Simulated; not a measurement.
Reactions of CH7FOSi2, SMILES `FCO[SiH2][SiH3]`.

Computed with an electronic-structure code on PBE0-D4/def2-TZVP structures; ΔE is electronic, products minus reactants. CBS: MP2 limit from def2 TZ/QZ plus the TZ coupled-cluster correction, frozen cores. This one scheme is used for every species. DFT in def2-TZVPP. For Ga, Se outer-core shells are correlated without core-valence functions, which leaves a few kJ/mol of doubt a bond. Scalar relativity is left out up to krypton. One conformer a species, not always the lowest.

```tsv
reaction	B2PLYP (kJ/mol)	PBE0-D4 (kJ/mol)
`FCO[SiH2][SiH3]` + `[SiH3][SiH2][SiH3]` → `FC[SiH]([SiH3])[SiH3]` + `O[SiH2][SiH3]`	-20	-21
`FCO[SiH2][SiH3]` + `[CH3][GaH2]` → `[CH3][GaH][CH2]F` + `O[SiH2][SiH3]`	-22	-20
`FCO[SiH2][SiH3]` + `C=C` → `C=C[SiH2][SiH3]` + `OCF`	77	65
`FCO[SiH2][SiH3]` + `O[SiH3]` → `[SiH3]O[SiH2][SiH3]` + `OCF`	-23	-24
`FCO[SiH2][SiH3]` + H₂Se → `FCO[SiH2][SeH]` + SiH₄	-81	-72
`FCO[SiH2][SiH3]` + `F[SiH2]F` → `F[SiH](F)[SiH3]` + `FCO[SiH3]`	4	6
`FCO[SiH2][SiH3]` → `C[SiH](F)[SiH2]O`	-266	-258
`FCO[SiH2][SiH3]` + `O[BH][GaH2]` → `[SiH3][BH][GaH2]` + `O[SiH2]OCF`	25	33
`FCO[SiH2][SiH3]` + H₂ → `FCO[SiH3]` + SiH₄	-35	-16
`FCO[SiH2][SiH3]` → `O[SiH](F)C[SiH3]`	-314	-298
```

**Question.** Give the CCSD(T)/CBS values in the same order. (Best estimate.)

**Answer.** Computed: -24, -28, 75, -24, -81, 7, -273, 21, -26, -323 kJ/mol.

Largest T1 diagnostic: 0.015, for `[SiH3][BH][GaH2]`.

Wall-clock times of runs on species here (2 to 14 atoms): PBE0-D4/def2-TZVPP single point (23 runs), 0.05 to 9.1 s each on 2 to 4 threads, plus one NVIDIA H100 GPU for one of the runs; PBE0-D4/def2-TZVP vibrational analysis (17 runs), 0.15 s to 11 min each on 2 to 4 threads. They ran on various AMD EPYC, Arm Neoverse and Intel Xeon processors (where recorded). Some hosts and some GPUs were shared, and the program was a development build.
